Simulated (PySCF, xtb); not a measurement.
Al(H)2(Cl)(MeCN) (C2H5AlClN), SMILES CC#N.[AlH2][Cl] (of its parts, which are bonded in the computed structure), neutral, multiplicity 1.

GFN2-xTB in xtb at its own geometry gives an orbital gap of 2.40 eV and a dipole moment of 8.46 D.

Geometry optimised at B3LYP-D3(BJ)/def2-SVP. The structure was generated by enumeration; whether it is a known compound was not checked.

**Question.** What does PBE/def2-TZVP (PySCF) give? (The exact figures need the calculation; the answer reports its results.)

**Answer.** gap 3.79 eV (levels -5.99 and -2.20 eV), dipole 8.77 D.
